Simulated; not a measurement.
Consider the formal exchange of groups at a Zn–Si bond: `[OH][Zn][SiH3]` + BH₃ → `[BH2][Zn][OH]` + SiH₄.

Gas-phase electronic energies from the program, PBE0-D4/def2-TZVP geometries. CCSD(T)/CBS adds triple-zeta CCSD(T) − MP2 to the extrapolated MP2 energy (def2 sets, frozen cores). This one scheme is used for every species. Functionals use def2-TZVPP. Scalar relativity is left out up to krypton. Each species was taken in one conformer, which may not be the lowest.

| level | ΔE (kJ/mol) | difference from CCSD(T)/CBS |
| --- | --- | --- |
| r2SCAN-D4 | 37.1 | -2.4 |
| r2SCANh-D4 | 38.7 | -0.8 |
| BHLYP-D4 | 41.6 | 2.1 |
| ωB97X-V | 37.4 | -2.1 |
| B2PLYP | 37.0 | -2.5 |
| r2SCANh | 38.4 | -1.1 |
| HF/def2-SVP | 43.9 | 4.4 |
| SCS-MP2/def2-TZVPP | 35.4 | -4.1 |
| MP2/CBS(def2) | 40.2 | 0.7 |
| CCSD/CBS(def2) | 39.9 | 0.4 |
| CCSD(T)/CBS | 39.5 | 0 |

Problem. What do rigid-rotor, harmonic-oscillator terms from PBE0-D4/def2-TZVP frequencies (298.15 K, 1 bar) make of the CCSD(T)/CBS value? (Best estimate.)

Solution. Computed: ΔZPE = 0.0 kJ/mol, ΔH = +37.7 kJ/mol, ΔS = -20 J/(mol·K), ΔG = +43.7 kJ/mol. Modes under 50 cm⁻¹ make the entropy rough.

Largest T1 diagnostic among the species: 0.017.

From BLYP to BHLYP (50 % exact exchange), in def2-TZVPP and without D4, ΔE moves by +6.4 kJ/mol. Leaving LDA and LC-ωPBE aside and taking each functional with its dispersion term where it has one, the values, not all of them listed here, spread over 7.1 kJ/mol, from BLYP-D4 to BHLYP-D4. LDA lies −3.3 kJ/mol from PBE without D4.

Wall times of runs on species here (4 to 7 atoms): CCSD(T)/def2-SVP single point (2 runs), 0.15 to 0.3 s each; BHLYP-D4/def2-TZVPP single point (4 runs), 0.4 to 5.5 s each; LC-wPBE/def2-TZVPP single point (2 runs), 2.1 to 3.8 s each; PBE0-D4/def2-TZVP vibrational analysis (4 runs), 3.5 s to 2.5 min each. They ran on 2 threads of AMD EPYC 7R43 or Arm Neoverse V1 (where recorded). Some hosts were shared with other jobs. The program was a development build.
